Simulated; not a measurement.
Ideal-gas functions of CH$_{4}$ClIOSi (`CO[SiH](Cl)I`) at 500 K and 1 bar, from a frequency run at PBE0-D4/def2-TZVP.

Molar mass 222.48 g/mol, point group C1 (symmetry number 1), electronic degeneracy 1, moments of inertia 187.129, 592.712, 749.352 u Å². Harmonic wavenumbers (cm⁻¹, unscaled): 62, 86, 115, 130, 216, 296, 402, 551, 779, 790, 835, 1142, 1180, 1211, 1480, 1494, 1498, 2256, 3033, 3104, 3143.

Use S(trans) = R[1.5 ln M + 2.5 ln T − 1.1517]; rotational temperatures θ = 24.2544 K / I; S(rot) = R[ln(√π/σ · √(T³/θAθBθC)) + 1.5]; for each mode x = 1.438777 ν̃/T, S = R[x/(eˣ − 1) − ln(1 − e⁻ˣ)] and H = RT x/(eˣ − 1); 1 cm⁻¹ = 0.0119627 kJ/mol; R = 8.31446 J/(mol·K).

By hand: the entropy, in J/(mol·K).

Translation 187.0. Rotation: θ = 0.1296, 0.0409, 0.0324 K, giving 130.8. Vibration, mode by mode: 22.66, 19.95, 17.55, 16.54, 12.40, 9.90, 7.55, 5.30, 3.15, 3.07, 2.78, 1.38, 1.26, 1.18, 0.63, 0.61, 0.60, 0.09, 0.01, 0.01, 0.01, in all 126.6. Electronic 0.0. Sum 444.4 J/(mol·K).

By hand: H − E and G − E in kJ/mol, counted from the electronic energy.

Zero-point energy ½ × 23803 × 0.0119627 = 142.4; thermal vibration 29.4; translation, rotation and pV give 4 RT = 16.6. H − E = 188.4 kJ/mol, and G − E = 188.4 − 500 × 444.4/1000 = -33.8 kJ/mol.

Vibration gives 28 % of the entropy, 76.7 J/(mol·K) of it from the modes under 150 cm⁻¹: soft modes count most, and the harmonic formula is weakest for them. The sum counts one conformer and one mirror image; others add a mixing term.

Wall times of runs on this molecule (9 atoms): PBE0-D4/def2-TZVP relaxation, 96 s; PBE0-D4/def2-TZVP vibrational analysis, 4.9 min. They ran on 4 threads (processor not recorded). The program was a development build.
